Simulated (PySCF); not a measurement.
A species of formula C8H12N2 has this rotational fingerprint, computed with PBE0/pcSseg-1 in PySCF (dipole) on a GFN2-xTB geometry, gas phase:

| Property | Result |
| --- | --- |
| Rotational constants | A = 2604, B = 771.7, C = 605.4 MHz |
| Dipole components | \|μa\| = 5.54 D, \|μb\| = 1.23 D, \|μc\| = 0.33 D |
| Inertial defect | -14.21 u·Å² |
| κ | -0.83 |

Question: Which candidate fits, each taken in the one conformer that was computed?
A. `[CH2:1]=[C:2]1[CH:3]=[CH:4][C:5]([CH2:6][NH2:7])=[C:8]1[CH2:9][NH2:10]` with C4–C5–C6–N7 106°, C5–C6–N7–H -61° and 180°, C5–C8–C9–N10 70°, C8–C9–N10–H -57° and 59°
B. `[CH:1]#[C:2][C:3](/[CH:4]=[N:5]\[CH3:6])=[CH:7]\[N:8]([CH3:9])[CH3:10]` with C2–C3–C4–N5 11°
C. `[CH2:1]=[CH:2][CH2:3][n:4]1[n:5][cH:6][cH:7][c:8]1[CH2:9][CH3:10]` with C1–C2–C3–N4 131°, C2–C3–N4–N5 106°, C7–C8–C9–C10 91°

Answer: B. It is C#CC(/C=N\C)=C\N(C)C, an asymmetric top, point group C1. The candidates at the same level (rigid rotor, commonest isotopes):

| SMILES | A (MHz) | B (MHz) | C (MHz) | μa (D) | μb (D) | μc (D) | Δ (u·Å²) | point group | rotor |
| --- | --- | --- | --- | --- | --- | --- | --- | --- | --- |
| C=C1C=CC(CN)=C1CN | 1853 | 1229 | 809.7 | 0.01 | 2.22 | 0.51 | -59.91 | C1 | asymmetric top |
| C=CCn1nccc1CC | 1742 | 1186 | 804.8 | 1.54 | 2.09 | 0.32 | -88.28 | C1 | asymmetric top |
| C#CC(/C=N\C)=C\N(C)C | 2604 | 771.7 | 605.4 | 5.54 | 1.23 | 0.33 | -14.21 | C1 | asymmetric top |

`C=C1C=CC(CN)=C1CN` has B 59 % too high; `C=CCn1nccc1CC` has B 54 % too high. No structure here is proved a minimum.

Run times: 3 timed runs behind this (PBE0/pcSseg-1 NMR shielding; inputs of 22 atoms) took 41 s to 4.3 min of wall time each, on one thread of Arm Neoverse V2 or Intel Xeon at 2.5 GHz (where recorded). Some hosts were shared with other jobs, which can slow a run.
